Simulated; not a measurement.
Reactions of `[CH3][Cd][Cl]`.

Computed with an electronic-structure code on PBE0-D4/def2-TZVP structures; ΔE is electronic, products minus reactants. CCSD(T)/CBS adds triple-zeta CCSD(T) − MP2 to the extrapolated MP2 energy (def2 sets, frozen cores). This one scheme is used for every species. Functionals use def2-TZVPP. B3LYP here is the variant with VWN-RPA as its local correlation; programs differ in this. Elements past krypton have def2 core potentials. For Br, Cd, In outer-core shells are correlated without core-valence functions, which leaves a few kJ/mol of doubt a bond. Scalar relativity is left out up to krypton. One conformer a species, not always the lowest.

| reaction | PBE0-D4 (kJ/mol) | ωB97M-V (kJ/mol) | B3LYP-D4 (kJ/mol) |
| --- | --- | --- | --- |
| `[CH3][Cd][Cl]` + HBr → `[CH3][Cd][Br]` + HCl | -23 | -22 | -21 |
| `[CH3][Cd][Cl]` + CH₃OH → `C[O][Cd][Cl]` + CH₄ | -1 | -4 | -10 |
| `[CH3][Cd][Cl]` + H–F → `[F][Cd][Cl]` + CH₄ | -37 | -44 | -47 |
| `[CH3][Cd][Cl]` + `COC(=N)Cl` → `[Cl][Cd][Cl]` + `COC(C)=N` | -168 | -173 | -167 |
| `[CH3][Cd][Cl]` + `O[CH2][Zn][SH]` → `[SH][Cd][Cl]` + `[CH3][Zn][CH2]O` | 22 | 19 | 22 |
| `[CH3][Cd][Cl]` + `BC[SiH2]S` → `[CH3][Cd][SH]` + `BC[SiH2]Cl` | 2 | 0 | 1 |
| `[CH3][Cd][Cl]` + H₂S → `[SH][Cd][Cl]` + CH₄ | -104 | -103 | -103 |
| `[CH3][Cd][Cl]` + `Br[SiH]1CCO1` → `[CH3][Cd][Br]` + `Cl[SiH]1CCO1` | -26 | -28 | -27 |
| `[CH3][Cd][Cl]` + H–F → `[CH3][Cd][F]` + HCl | 83 | 78 | 74 |
| `[CH3][Cd][Cl]` + `[NH2][In]([F])[F]` → `[NH2][Cd][Cl]` + `[CH3][In]([F])[F]` | 7 | 7 | 6 |

Problem. Give the CCSD(T)/CBS values in the same order. (Best estimate.)

Solution. The program gave: -23, -5, -39, -177, 20, 0, -104, -25, 83, 8 kJ/mol.

Largest T1 diagnostic: 0.016, for `[NH2][In]([F])[F]`.

Wall-clock times of runs on species here (2 to 12 atoms): PBE0-D4/def2-TZVPP single point (25 runs), 0.15 to 6.5 s each on 2 to 4 threads; CCSD(T)/def2-TZVPP single point (23 runs), 0.25 s to 8.1 min each on 2 to 4 threads, plus one NVIDIA H100 GPU for one of the runs. They ran on various AMD EPYC, Arm Neoverse and Intel Xeon processors (where recorded). Some hosts and some GPUs were shared, so the times are rough. The program was a development build.
